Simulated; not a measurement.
Species: C6H11, charge -1, multiplicity 1. It need not be the lowest isomer of its formula. Whether it binds its extra electron was not tested at this geometry. 
Geometry from a B3LYP-D3(BJ)/def2-TZVP optimisation:
SMILES: [CH2-]/C=C\C(C)C
```xyz
17

C      2.1660    -1.0252    -0.3100
C      1.5928    -0.2870     0.7189
C      0.3712     0.3685     0.8050
C     -0.6150     0.3897    -0.3207
C     -1.6548     1.4995    -0.1448
C     -1.3290    -0.9637    -0.5223
H      3.1727    -1.4146    -0.2154
H      1.6659    -1.1882    -1.2585
H      2.2114    -0.2034     1.6176
H      0.1101     0.8986     1.7157
H     -0.0753     0.5894    -1.2656
H     -2.3922     1.5080    -0.9557
H     -2.1972     1.3576     0.7972
H     -1.1718     2.4795    -0.1035
H     -1.9358    -0.9831    -1.4408
H     -0.5898    -1.7643    -0.5772
H     -1.9855    -1.1704     0.3297
```
Charge -1, spin multiplicity 1.

Total electronic energies in hartree. Valence correlation only, unless marked. No spin-orbit coupling. No relativistic terms. Basis-set limits of correlation are two-point, X^-3; Hartree-Fock from the larger set. The bracket is a focal-point correction in the basis named.

```csv
level,program,energy (Eh)
HF/cc-pVTZ,unnamed code,-233.60375
HF/cc-pVQZ,unnamed code,-233.62199
RI-HF/cc-pVTZ,unnamed code,-233.60366
PBE-D4/def2-TZVPD,unnamed code + dftd4,…
BLYP-D4/def2-TZVPD,unnamed code + dftd4,-235.19918
r2SCAN/def2-TZVPD,unnamed code,…
B3LYP-D4/def2-TZVPD,unnamed code + dftd4,-235.33959
PBE0/def2-SVP,unnamed code,-234.74240
HSE06-D3(BJ)/def2-TZVPD,unnamed code + dftd3,…
CAM-B3LYP-D3(BJ)/def2-TZVPD,unnamed code + dftd3,-235.16946
B2GP-PLYP-D3(BJ)/def2-TZVPD,unnamed code + dftd3,-235.02314
B2GP-PLYP-D4/def2-TZVPD,unnamed code + dftd4,-235.02208
MP2/aug-cc-pVDZ,unnamed code,-234.46585
MP2/cc-pVTZ,unnamed code,-234.66096
SCS-MP2/6-31G*,unnamed code,-234.28705
SCS-MP2/aug-cc-pVTZ,unnamed code,-234.69121
SCS-MP2/cc-pVTZ,unnamed code,-234.66110
CCSD/aug-cc-pVTZ,unnamed code,-234.73861
CCSD/cc-pVTZ,unnamed code,-234.71291
CCSD/cc-pVQZ,unnamed code,-234.78322
CCSD(T)/STO-3G,unnamed code,-230.99862
CCSD(T)/aug-cc-pVDZ,unnamed code,-234.56938
"RI-MP2/CBS(aug-cc-pVTZ,aug-cc-pVQZ)+[CCSD(T)-MP2]/aug-cc-pVTZ",unnamed code,-234.8992
```

Fill in the missing entries.


- PBE-D4/def2-TZVPD, energy (Eh): -234.98451
- r2SCAN/def2-TZVPD, energy (Eh): -235.15075
- HSE06-D3(BJ)/def2-TZVPD, energy (Eh): -234.99899
